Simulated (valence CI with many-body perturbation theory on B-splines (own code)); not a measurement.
# From CI to CI+MBPT in Mc LXXV

Calculated by valence CI with perturbative core correlation (CI+MBPT): five valence electrons over a frozen Dirac-Fock core [Kr], a basis of 7 s, 7 p, 8 d, 6 f, 4 g, 1 h functions for each j, with the one-electron correlation potential Σ1, the two-electron term Σ2, the three-electron term Σ3, Breit, model QED; selected CI, second order for the rest (own B-spline code, finite nucleus).

The last digits are not significant, and no measured levels were compared; by estimate large intervals hold to a few tenths of a per cent, small ones and those within an open d or f shell to about a per cent. The list stops below the first excitations out of the core. Only levels of the ground parity were solved; by the run's estimate the other parity begins above the list, which can be wrong where configurations are misplaced. The start configuration was taken from a lighter ion of the sequence.

Each rung adds one term. CI alone is the Dirac-Coulomb CI over the frozen core; QED comes last and gives the full result, which names the levels. Energies are above (4d3/2^4 4d5/2) J=5/2 on the same rung, in eV.

Levels are named by their leading jj configuration (3d3/2^4 stands for four electrons in 3d with j = 3/2), which in mixed levels can hold well under half, so a name can repeat and another be missing. Letters in brackets count levels of one name in rising energy.

```tsv
Level	CI alone	Σ1	Σ2	Σ3	Breit	QED	Full
(4d3/2^3 4d5/2^2) J=5/2 [a]	170.21	+0.349	+0.614	+0.104	-2.436	+0.345	169.19
(4d3/2^3 4d5/2^2) J=7/2 [a]	178.81	+0.350	+0.339	-0.009	-2.781	+0.344	177.05
(4d3/2^3 4d5/2^2) J=11/2	181.20	+0.352	+0.083	-0.022	-3.522	+0.344	178.43
(4d3/2^3 4d5/2^2) J=3/2 [a]	179.75	+0.350	+0.554	-0.057	-2.344	+0.344	178.59
(4d3/2^3 4d5/2^2) J=9/2	184.84	+0.352	+0.102	-0.053	-3.095	+0.345	182.50
(4d3/2^3 4d5/2^2) J=5/2 [b]	187.46	+0.352	+0.258	-0.099	-2.752	+0.345	185.56
(4d3/2^3 4d5/2^2) J=7/2 [b]	190.46	+0.352	+0.092	-0.173	-2.823	+0.344	188.25
(4d3/2^3 4d5/2^2) J=1/2	191.26	+0.353	+0.283	-0.156	-2.434	+0.346	189.65
(4d3/2^3 4d5/2^2) J=3/2 [b]	204.14	+0.353	+0.447	-0.304	-2.254	+0.345	202.73
```

The middle columns are the shifts that each term adds.

Problem. How does the ionisation energy move along the ladder, and which term matters most?

Solution. CI alone 5744.4, + Σ1 5747.4, + Σ2 5751.7, + Σ3 5751.6, + Breit 5747.3, + QED 5747.3 eV. The largest step is Σ2, 4.4 eV, with Breit about as large (-4.2).

The run behind this needed 1.9 min of wall time on one thread of Arm Neoverse V2. The host was shared with other jobs, which can slow a run.
